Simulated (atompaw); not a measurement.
**PBE PAW (atompaw) dataset for Te, scalar-relativistic all-electron reference.**

- Element: tellurium (Te)
- Generator: atompaw 4.2.0.5
- Type: PAW
- Functional: PBE
- Relativity: scalar-relativistic
- Frozen core: [Kr]
- Valence charge: 16
- Reference configuration: 4d10 5s2 5p4
- Partial waves: 5s (bound): rc 2.60 bohr; 5s channel at -0.7 Ry: rc 2.60 bohr; 5p (bound): rc 2.60 bohr; 5p channel at -0.05 Ry: rc 2.60 bohr; 4d (bound): rc 1.20 bohr; 4d channel at -2.6 Ry: rc 1.20 bohr
- Local potential: vpsmatchnc scheme with l = 3 at 0 Ry, radius 2.45 bohr
- Core correction: smooth core density matched at 2.50 bohr
- Augmentation charge: gaussian compensation charge, radius 2.15 bohr; PAW radius 2.60 bohr; waves and projectors: custom polynom vanderbiltortho

Task: Does the generator finish with these settings?

Result: No. atompaw 4.2.0.5 stopped with "atompaw: The overlap operator has at least one negative eigenvalue!": the overlap operator built from these waves and projectors is not positive definite.

Time and hardware: the atompaw run behind this lasted 5.1 s of wall time on one thread (processor not recorded).
